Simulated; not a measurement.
# Worked example: Sn(CH3)4 + SnCl2 → Sn(CH3)3Cl + Sn(CH3)Cl

Gas-phase species: Sn(CH3)4 (tetramethyltin), singlet; SnCl2 `[Cl][Sn][Cl]`, singlet; Sn(CH3)3Cl (trimethyltin chloride), singlet; Sn(CH3)Cl, singlet. The partners trade CH3 for Cl; both sit on Sn, so the bond types are kept.

Shapes, held fixed at every level: PBE0-D4/def2-TZVP. Programs: an electronic-structure code. Electronic energies: no zero-point or thermal term.

At CCSD(T)/def2-TZVPP; 1 Eh = 2625.50 kJ/mol:

| species | energy (Eh) |
| --- | --- |
| Sn(CH3)4 | -373.022028 |
| SnCl2 | -1133.220282 |
| Sn(CH3)3Cl | -792.964351 |
| Sn(CH3)Cl | -713.267540 |

Question: Work out ΔE of the reaction at this level.

Answer: 
1. Products less reactants: (-792.964351) + (-713.267540) − [(-373.022028) + (-1133.220282)] = 0.010419 Eh = +27.4 kJ/mol.

Other levels give +18.7 (HF/def2-TZVPP) to +31.7 kJ/mol (B3LYP-D4/def2-TZVPP). No measured value is set beside it here. For atoms past krypton def2 sets carry core potentials with scalar relativity. Outer-core shells of Sn are correlated, in sets that cover them unevenly.

Run times: 27 timed runs behind this (inputs of 3 to 17 atoms) needed 0.75 s to 2.7 min of wall time each (median 3.8 s), on 2 to 4 threads of AMD EPYC 7R13 or Arm Neoverse V2 (where recorded), plus one NVIDIA H100 GPU for 13 of the runs. Some hosts and some GPUs were shared with other jobs. The program was a development build.
